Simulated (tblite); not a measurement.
Run record: tight-binding relaxation, `C=CCC[Si@@H](C)C(C)C`.

Computed with GFN2-xTB geometry optimisation, gas phase (tblite 0.8.0). Start geometry: from a force field or distance geometry. The command runs a driver script over a list of jobs; the input below is this job's line of settings and its coordinates in Å.

Command:
```bash
OMP_NUM_THREADS=1 python probes_run.py task.json out
```

Input:
```
{"job": {"kind": "relax", "xc": "GFN2-xTB", "basis": "xTB"}, "charge": 0, "multiplicity": 1}
C      4.373700    -0.846100    -0.285100
C      3.304300    -1.173300     0.476600
C      2.118700    -0.310900     0.530200
C      0.834800    -1.005000     0.059600
Si    -0.467000     0.338700     0.245400
C     -0.005500     1.613800    -1.049800
C     -2.174400    -0.228500    -0.154200
C     -2.880800     0.984600    -0.746400
C     -2.960700    -0.570100     1.114700
H      4.365200     0.057300    -0.883900
H      5.196700    -1.540100    -0.254200
H      3.364800    -2.106800     1.075400
H      1.939900     0.212300     1.482400
H      2.293200     0.480800    -0.262700
H      0.901000    -1.405500    -0.940800
H      0.593900    -1.831800     0.803200
H     -0.385700     0.918800     1.592700
H     -0.880900     2.139200    -1.420900
H      0.462800     1.081700    -1.913100
H      0.758800     2.320400    -0.589600
H     -2.256700    -1.013200    -0.905800
H     -3.979800     0.934600    -0.594000
H     -2.578200     1.094500    -1.779300
H     -2.490800     1.853100    -0.190700
H     -3.440700     0.355700     1.533400
H     -2.304900    -0.998000     1.888900
H     -3.721900    -1.329800     0.853800
```

Output:
```
step      E/eV     max force
  0    -760.60784    2.233
  1    -760.89680    1.670
  2    -760.99832    0.949
  3    -761.07531    0.538
  4    -761.15763    0.445
  5    -761.20027    0.469
  6    -761.24784    0.471
  7    -761.28079    0.382
  8    -761.30975    0.305
  9    -761.33045    0.272
... (178 lines left out)
188    -761.64381    0.023
189    -761.64387    0.016
190    -761.64393    0.015
191    -761.64400    0.017
192    -761.64409    0.017
193    -761.64417    0.018
194    -761.64422    0.018
195    -761.64427    0.015
196    -761.64432    0.014
197    -761.64436    0.009
```

«max force» is the largest atomic force in eV/Å.

Task: From which step on does the largest force stay under 0.1 eV/Å, and how much energy is left to gain from there?

Result: From step 47 (0.080 eV/Å), 44.4 meV above the end.

Main results: energy lowered by 23.9 kcal/mol over 197 steps; largest atomic force 0.009 eV/Å at the end.

Task: Where do the atoms end?

Result: 0.652 Å rms from the input after alignment:
```
atom  x, y, z in Å
C1     4.3074   -1.4186   -0.0285
C2     3.2368   -1.2028    0.7120
C3     2.2549   -0.0975    0.4920
C4     0.8502   -0.6504    0.2400
Si5   -0.4657    0.7198    0.0707
C6     0.0013    1.9033   -1.3433
C7    -2.1769   -0.0706   -0.2678
C8    -3.2512    0.9970   -0.4546
C9    -2.5857   -1.0255    0.8509
H10    4.5586   -0.7782   -0.8586
H11    4.9822   -2.2360    0.1624
H12    3.0056   -1.8637    1.5386
H13    2.2307    0.5408    1.3794
H14    2.5701    0.5144   -0.3540
H15    0.8776   -1.2720   -0.6571
H16    0.5861   -1.3125    1.0659
H17   -0.5315    1.4784    1.3364
H18   -0.7056    2.7229   -1.4226
H19    0.0224    1.3916   -2.3014
H20    0.9828    2.3363   -1.1795
H21   -2.1265   -0.6516   -1.1952
H22   -4.2232    0.5385   -0.6348
H23   -3.0169    1.6392   -1.2997
H24   -3.3300    1.6188    0.4343
H25   -2.6394   -0.4982    1.8007
H26   -1.8691   -1.8369    0.9494
H27   -3.5648   -1.4600    0.6502
```

Task: How long does this job take on Arm Neoverse N1, one thread, on a shared host?

Result: About 3.6 s.
Labels such as C1 count atoms from 1, the log's own numbers from 0.
